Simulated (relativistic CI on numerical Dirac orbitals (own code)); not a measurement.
## Electric-dipole lines of Rf32+

Computed by Dirac-Coulomb-Breit CI, orbitals from a KLI potential per configuration, a model potential for QED, unscaled Slater integrals (own radial code, finite nucleus).

CI space (outside the closed core [Kr] 4d10 4f14): 5s2 5p6 5d4, 5s2 5p6 5d3 5f, 5s2 5p5 5d5, 5s2 5p6 5d3 5g, 5s2 5p6 5d3 6s, 5s 5p6 5d5, 5s2 5p6 5d2 5f 6s, 5s2 5p6 5d3 6p, 5s 5p6 5d4 5f, 5s2 5p6 5d2 6s 6p, 5s2 5p6 5d3 6d, 5s2 5p6 5d2 6s2, 5s2 5p6 5d 5f 6s2, 5s2 5p6 5d 5g 6s2, 5s2 5p6 5d 6s2 6p, 5p6 5d6, 5p5 5d7. Double excitations out of closed p, d and f shells are left out; levels of such configurations are missing from the list, as are those of other unlisted configurations, and high levels can miss mixing partners.

| λ vac (nm) | Lower | Upper | A (s⁻¹) | E lower (cm⁻¹) | E upper (cm⁻¹) |
| --- | --- | --- | --- | --- | --- |
| 5.6027 | 5s2 5p6 5d4 3P_0 [1] | 5s2 5p6 5d3 5f 3D°_1 [131] | 5.26e+12 | 0 | 1784847 |
| 5.8793 | 5s2 5p6 5d4 5D_2 [4] | 5s2 5p5 5d5 3F°_3 [191] | 2.60e+11 | 212886 | 1913756 |
| 6.0853 | 5s2 5p6 5d4 5D_1 [2] | 5s2 5p6 5d3 5f 3P°_2 [146] | 4.57e+11 | 175490 | 1818799 |
| 6.1796 | 5s2 5p6 5d4 3F_4 [3] | 5s2 5p5 5d5 3D°_3 [148] | 3.81e+11 | 207394 | 1825616 |
| 6.2708 | 5s2 5p6 5d4 3F_4 [3] | 5s2 5p5 5d5 3F°_3 [137] | 1.91e+11 | 207394 | 1802094 |
| 6.5283 | 5s2 5p6 5d4 3H_4 [8] | 5s2 5p6 5d3 5f 3G°_5 [192] | 2.64e+11 | 382128 | 1913921 |
| 6.5909 | 5s2 5p6 5d4 3H_5 [10] | 5s2 5p6 5d3 5f 3G°_5 [192] | 4.69e+11 | 396671 | 1913921 |
| 6.6316 | 5s2 5p6 5d4 1I_6 [12] | 5s2 5p6 5d3 5f 3G°_5 [192] | 5.15e+11 | 405998 | 1913921 |
| 6.6774 | 5s2 5p6 5d4 3H_5 [10] | 5s2 5p6 5d3 5f 3K°_6 [181] | 2.06e+11 | 396671 | 1894266 |
| 6.7051 | 5s2 5p6 5d4 5D_1 [2] | 5s2 5p6 5d3 5f 3P°_2 [79] | 2.72e+11 | 175490 | 1666888 |
| 6.7192 | 5s2 5p6 5d4 1I_6 [12] | 5s2 5p6 5d3 5f 3K°_6 [181] | 1.76e+11 | 405998 | 1894266 |
| 6.7370 | 5s2 5p6 5d4 1I_6 [12] | 5s2 5p6 5d3 5f 3H°_5 [179] | 2.46e+11 | 405998 | 1890332 |
| 6.7694 | 5s2 5p6 5d4 1I_6 [12] | 5s2 5p6 5d3 5f 3K°_7 [175] | 2.73e+11 | 405998 | 1883236 |
| 6.8334 | 5s2 5p6 5d4 3F_3 [5] | 5s2 5p6 5d3 5f 3G°_4 [84] | 1.62e+11 | 220604 | 1684008 |
| 6.8899 | 5s2 5p6 5d4 1I_6 [12] | 5s2 5p6 5d3 5f 3I°_6 [166] | 1.72e+11 | 405998 | 1857388 |
| 6.8949 | 5s2 5p6 5d4 3F_4 [3] | 5s2 5p6 5d3 5f 3H°_5 [77] | 1.76e+11 | 207394 | 1657734 |
| 7.0094 | 5s2 5p6 5d4 3F_4 [3] | 5s2 5p6 5d3 5f 3G°_3 [74] | 2.23e+11 | 207394 | 1634051 |
| 7.0572 | 5s2 5p6 5d4 3F_3 [5] | 5s2 5p5 5d5 3D°_2 [75] | 3.78e+11 | 220604 | 1637603 |
| 7.0948 | 5s2 5p6 5d4 3F_4 [3] | 5s2 5p5 5d5 3F°_3 [71] | 1.84e+11 | 207394 | 1616881 |
| 7.1130 | 5s2 5p6 5d4 3F_4 [3] | 5s2 5p5 5d5 3F°_4 [70] | 2.51e+11 | 207394 | 1613277 |

Terms are leading LS components. Brackets give the number of a level in order of energy, since labels repeat. The list gives strong lines, with weight on those to low levels, without lines whose two gauges differ by over a factor of 2.5, among the lowest 200 of 2221 levels, so that lines to higher ones, which can be the strongest, are missing. Levels whose partners in the same complex of configurations lie outside the list can be far off, and so can their lines. Rates are taken at the computed energies, electric ones in the length gauge.

At this charge energies of transitions that change n are usually good to better than 1 %, and those within a shell (Δn = 0) to a few per cent. Terms inside the open d or f shell come out 10 to 20 % too wide with unscaled integrals.

LS names give the leading component of a level, which can be under half, so a name can repeat, a term be missing and a line seem to break the LS rules.

Time and hardware: the calculation behind this took 1.6 s on one thread of Intel Xeon 6975P-C (Granite Rapids). The host was shared, so the time is rough.
